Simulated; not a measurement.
Reactions of C2H5BClN (`CC(=N)BCl`).

Isolated molecules relaxed with PBE0-D4/def2-TZVP; ΔE leaves out vibrations. CCSD(T)/CBS adds triple-zeta CCSD(T) − MP2 to the extrapolated MP2 energy (def2 sets, frozen cores). This one scheme is used for every species, atoms too. DFT in def2-TZVPP. Open shells (•) are unrestricted, without spin–orbit coupling. Spin–orbit coupling would lower the free atoms: a little for B, C, Cl. One conformer a species, not always the lowest.

```tsv
reaction	ωB97X-V (kJ/mol)	r2SCAN-D4 (kJ/mol)	CCSD(T)/CBS(def2) (kJ/mol)
`CC(=N)BCl` → B• + 2 C• + Cl• + 5 H• + N•	3889	3895	3864
`CC(=N)BCl` + CH₃NH₂ → `CNBCl` + `CC=N`	-145	-148	-142
`CC(=N)BCl` + `[AlH3]` → `C[C](=N)[AlH2]` + `BCl`	17	17	15
`CC(=N)BCl` + `C1[SiH2][SiH2]1` → `ClB[SiH]1C[SiH2]1` + `CC=N`	4	-8	0
`CC(=N)BCl` + H₂ → `BC(C)=N` + HCl	83	86	84
`CC(=N)BCl` + `CC[SiH3]` → `CC([SiH3])BCl` + `CC=N`	-16	-19	-16
`CC(=N)BCl` + `CCNC` → `CCN(C)BCl` + `CC=N`	-145	-147	-147
`CC(=N)BCl` + H₂O → `CC(=N)BO` + HCl	-50	-48	-45
`CC(=N)BCl` + CH₃SH → `SCBCl` + `CC=N`	-2	-1	0
`CC(=N)BCl` + NH₃ → `N=C(N)BCl` + CH₄	-32	-42	-24
```

Largest T1 diagnostic: 0.015, for `ClB[SiH]1C[SiH2]1`.

Wall-clock times of runs on species here: CCSD(T)/def2-TZVPP single point (23 runs), 0.1 s to 3.2 min each. They ran on 2 to 4 threads of various AMD EPYC, Arm Neoverse and Intel Xeon processors (where recorded), plus one NVIDIA H100 GPU for one of the runs. Some shared hosts and GPUs; development build.
